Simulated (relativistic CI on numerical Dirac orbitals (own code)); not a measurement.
# Calculated levels, Bh⁶⁴⁺

Calculated at this level of theory: Dirac-Coulomb-Breit CI, KLI orbitals optimised for each configuration, model QED (radiative potential, 1s self-energy scaled to tabulated hydrogen-like ionisation energies), unscaled Slater integrals (own radial code, finite nucleus).

Configurations in the expansion (outside the closed core [Ar] 3d10): 4s2.4p6.4d7, 4s2.4p6.4d6.4f, 4s2.4p5.4d8, 4s2.4p5.4d7.4f, 4s.4p6.4d8, 4s.4p6.4d7.4f, 4s2.4p6.4d6.5s, 4s2.4p6.4d5.4f.5s, 4s2.4p6.4d6.5p, 4s2.4p5.4d7.5s, 4s2.4p6.4d6.5f, 4s2.4p6.4d5.5s.5p, 4p6.4d8.4f, 4s2.4p6.4d6.6s, 4s.4p6.4d7.5s, 4p6.4d9, 4p5.4d10, 4p5.4d9.4f, 4s2.4p6.4d5.5s2, 4s2.4p6.4d4.4f.5s2, 4s2.4p5.4d5.4f.5s2, 4s.4p6.4d5.4f.5s2, 4p6.4d8.5s, 4p5.4d9.5s, 4p5.4d8.4f.5s, 4p6.4d7.5s2, 4p6.4d6.4f.5s2, 4p5.4d8.5s2, 4p5.4d7.4f.5s2. Double excitations out of closed p, d and f shells are left out; levels of such configurations are missing from the list, as are those of other unlisted configurations, and high levels can miss mixing partners.

The lowest level is 4s2.4p6.4d7 4F_9/2, with 52 % of that term; Hund's rules for 4s2.4p6.4d7 give 4F with J = 9/2, in agreement.

| No. | Configuration | Term | J | E (10³ cm⁻¹) | % | Landé g | Lifetime (s) |
| --- | --- | --- | --- | --- | --- | --- | --- |
| 1 | 4s2.4p6.4d7 | 4F | 9/2 | 0.0 | 52 | 1.201 |  |
| 2 | 4s2.4p6.4d7 | 2P | 3/2 | 73.0 | 49 | 1.199 |  |
| 3 | 4s2.4p6.4d7 | 2D | 5/2 | 123.5 | 53 | 1.201 | 1.31e-01 |
| 4 | 4s2.4p6.4d7 | 4F | 7/2 | 966.6 | 81 | 1.164 | 4.39e-08 |
| 5 | 4s2.4p6.4d7 | 4F | 9/2 | 1001.3 | 41 | 1.115 | 8.11e-08 |
| 6 | 4s2.4p6.4d7 | 4P | 3/2 | 1024.3 | 38 | 1.052 | 4.66e-08 |
| 7 | 4s2.4p6.4d7 | 4P | 5/2 | 1036.0 | 55 | 1.367 | 8.04e-08 |
| 8 | 4s2.4p6.4d7 | 2P | 1/2 | 1042.5 | 51 | 1.623 | 6.67e-08 |
| 9 | 4s2.4p6.4d7 | 2H | 11/2 | 1048.2 | 100 | 1.080 | 9.39e-07 |
| 10 | 4s2.4p6.4d7 | 2F | 7/2 | 1092.9 | 63 | 1.047 | 3.82e-07 |
| 11 | 4s2.4p6.4d7 | 2F | 5/2 | 1109.3 | 55 | 1.024 | 1.86e-07 |
| 12 | 4s2.4p6.4d7 | 2D | 3/2 | 1223.1 | 88 | 0.813 | 1.44e-07 |
| 13 | 4s2.4p6.4d7 | 4F | 5/2 | 1973.0 | 70 | 1.075 | 2.53e-08 |
| 14 | 4s2.4p6.4d7 | 4P | 3/2 | 1997.0 | 37 | 1.133 | 2.96e-08 |
| 15 | 4s2.4p6.4d7 | 2H | 9/2 | 2023.1 | 55 | 1.004 | 4.78e-08 |
| 16 | 4s2.4p6.4d7 | 4P | 1/2 | 2030.2 | 52 | 1.692 | 3.92e-08 |
| 17 | 4s2.4p6.4d7 | 2G | 7/2 | 2035.9 | 48 | 1.025 | 4.76e-08 |
| 18 | 4s2.4p6.4d7 | 2D | 5/2 | 2177.6 | 63 | 1.164 | 4.13e-08 |
| 19 | 4s2.4p6.4d6.4f | 4G° | 9/2 | 2824.5 | 22 | 1.076 | 8.42e-11 |
| 20 | 4s2.4p6.4d6.4f | 4F° | 7/2 | 2863.3 | 21 | 1.136 | 4.95e-11 |
| 21 | 4s2.4p6.4d6.4f | 4H° | 11/2 | 2863.9 | 21 | 1.104 | 7.82e-10 |
| 22 | 4s2.4p6.4d6.4f | 4D° | 5/2 | 2883.9 | 20 | 1.203 | 9.93e-11 |
| 23 | 4s2.4p6.4d6.4f | 4D° | 3/2 | 2890.4 | 25 | 1.081 | 5.57e-10 |
| 24 | 4s2.4p6.4d6.4f | 4D° | 1/2 | 2892.4 | 55 | 0.364 | 8.92e-11 |
| 25 | 4s2.4p6.4d6.4f | 2I° | 13/2 | 2914.2 | 24 | 1.074 | 4.12e-05 |
| 26 | 4s2.4p6.4d6.4f | 2F° | 5/2 | 2914.3 | 25 | 1.017 | 1.41e-10 |
| 27 | 4s2.4p6.4d6.4f | 4P° | 3/2 | 2930.7 | 18 | 1.331 | 4.65e-11 |
| 28 | 4s2.4p6.4d6.4f | 2H° | 9/2 | 2942.4 | 24 | 1.038 | 2.66e-08 |
| 29 | 4s2.4p6.4d6.4f | 2G° | 7/2 | 2966.1 | 21 | 1.043 | 8.63e-10 |
| 30 | 4s2.4p6.4d7 | 2D | 3/2 | 3022.0 | 49 | 0.811 | 1.98e-08 |
| 31 | 4s2.4p6.4d6.4f | 2F° | 5/2 | 3070.0 | 33 | 0.895 | 4.35e-10 |
| 32 | 4s2.4p6.4d6.4f | 4H° | 13/2 | 3173.8 | 39 | 1.167 | 9.97e-07 |
| 33 | 4s2.4p6.4d6.4f | 2F° | 7/2 | 3184.6 | 29 | 1.179 | 2.45e-11 |
| 34 | 4s2.4p6.4d6.4f | 4I° | 15/2 | 3201.3 | 43 | 1.173 | 3.33e-06 |
| 35 | 4s2.4p6.4d6.4f | 4F° | 9/2 | 3218.1 | 25 | 1.182 | 5.37e-12 |
| 36 | 4s2.4p6.4d6.4f | 4G° | 11/2 | 3237.9 | 39 | 1.176 | 3.05e-10 |
| 37 | 4s2.4p6.4d6.4f | 2D° | 3/2 | 3244.2 | 30 | 1.118 | 2.13e-11 |
| 38 | 4s2.4p6.4d6.4f | 2P° | 1/2 | 3245.0 | 30 | 1.267 | 1.09e-11 |
| 39 | 4s2.4p6.4d6.4f | 4F° | 9/2 | 3266.3 | 31 | 1.171 | 2.47e-11 |
| 40 | 4s2.4p6.4d6.4f | 2D° | 5/2 | 3313.8 | 19 | 1.144 | 4.21e-12 |
| 41 | 4s2.4p6.4d6.4f | 4G° | 11/2 | 3338.1 | 23 | 1.145 | 1.10e-12 |
| 42 | 4s2.4p6.4d6.4f | 2D° | 3/2 | 3392.0 | 25 | 1.191 | 1.37e-12 |
| 43 | 4s2.4p6.4d6.4f | 2F° | 5/2 | 3397.3 | 21 | 1.143 | 2.10e-12 |
| 44 | 4s2.4p6.4d6.4f | 2F° | 7/2 | 3400.3 | 24 | 1.146 | 2.64e-12 |
| 45 | 4s2.4p6.4d6.4f | 2F° | 7/2 | 3413.6 | 26 | 1.153 | 5.71e-12 |
| 46 | 4s2.4p5.4d8 | 4G° | 11/2 | 3484.6 | 76 | 1.223 | 4.24e-12 |
| 47 | 4s2.4p5.4d8 | 2D° | 5/2 | 3548.2 | 38 | 1.145 | 1.42e-12 |
| 48 | 4s2.4p5.4d8 | 4F° | 9/2 | 3549.4 | 40 | 1.210 | 1.33e-12 |
| 49 | 4s2.4p5.4d8 | 2F° | 7/2 | 3566.3 | 38 | 1.220 | 1.95e-12 |
| 50 | 4s2.4p5.4d8 | 2P° | 1/2 | 3608.6 | 35 | 1.185 | 1.25e-12 |
| 51 | 4s2.4p5.4d8 | 2F° | 7/2 | 3614.3 | 27 | 1.213 | 1.38e-12 |
| 52 | 4s2.4p5.4d8 | 2P° | 3/2 | 3675.5 | 26 | 1.247 | 1.37e-12 |
| 53 | 4s2.4p5.4d8 | 2D° | 5/2 | 3695.5 | 40 | 1.164 | 1.71e-12 |
| 54 | 4s2.4p5.4d8 | 2P° | 3/2 | 3715.5 | 53 | 1.314 | 3.63e-12 |
| 55 | 4s2.4p6.4d6.4f | 6G° | 7/2 | 3763.6 | 28 | 1.018 | 3.15e-11 |
| 56 | 4s2.4p6.4d6.4f | 4I° | 9/2 | 3775.7 | 23 | 1.035 | 1.46e-10 |
| 57 | 4s2.4p6.4d6.4f | 6F° | 5/2 | 3786.5 | 25 | 1.090 | 3.10e-11 |
| 58 | 4s2.4p6.4d6.4f | 6D° | 1/2 | 3794.1 | 41 | 2.189 | 1.43e-10 |
| 59 | 4s2.4p6.4d6.4f | 6D° | 3/2 | 3796.6 | 22 | 1.259 | 1.99e-11 |
| 60 | 4s2.4p6.4d6.4f | 4I° | 11/2 | 3803.4 | 30 | 1.042 | 1.13e-10 |
| 61 | 4s2.4p6.4d6.4f | 4H° | 7/2 | 3817.0 | 22 | 1.096 | 7.15e-11 |
| 62 | 4s2.4p6.4d6.4f | 4F° | 3/2 | 3818.4 | 36 | 0.608 | 4.42e-11 |
| 63 | 4s2.4p6.4d6.4f | 4H° | 9/2 | 3820.1 | 20 | 1.095 | 1.97e-10 |
| 64 | 4s2.4p6.4d6.4f | 4K° | 13/2 | 3826.7 | 22 | 1.043 | 3.98e-10 |
| 65 | 4s2.4p6.4d6.4f | 2I° | 11/2 | 3830.9 | 26 | 1.054 | 6.44e-11 |
| 66 | 4s2.4p6.4d6.4f | 4D° | 5/2 | 3834.1 | 21 | 1.315 | 5.42e-11 |
| 67 | 4s2.4p6.4d6.4f | 4K° | 15/2 | 3845.4 | 28 | 1.025 | 5.32e-07 |
| 68 | 4s2.4p6.4d6.4f | 2L° | 17/2 | 3849.5 | 36 | 1.020 | 9.20e-05 |
| 69 | 4s2.4p6.4d6.4f | 4H° | 7/2 | 3850.8 | 17 | 1.080 | 7.66e-11 |
| 70 | 4s2.4p6.4d6.4f | 4H° | 13/2 | 3857.7 | 23 | 1.066 | 1.12e-09 |

Energies count from the lowest computed level; ° marks odd parity; lifetimes are radiative, by E1, M1, E2, M2, E3 decay to levels of this space only; some are left blank where a channel outside the calculation adds to the decay or the decay crosses a small, uncertain gap.

The mean weight of the leading LS term, summed over parents, in these 70 levels is 37 %, and that of the leading jj configuration (from the same eigenvectors) 93 %, so jj coupling describes them better and the LS labels are nominal.

At this charge energies of transitions that change n are usually good to better than 1 %, and those within a shell (Δn = 0) to a few per cent.

LS names give the leading component of a level, which can be under half, so a name can repeat, a term be missing and a line seem to break the LS rules.

Time and hardware: the calculation behind this took 15 s of wall time on one thread of Arm Neoverse V2. The host was shared with other jobs.
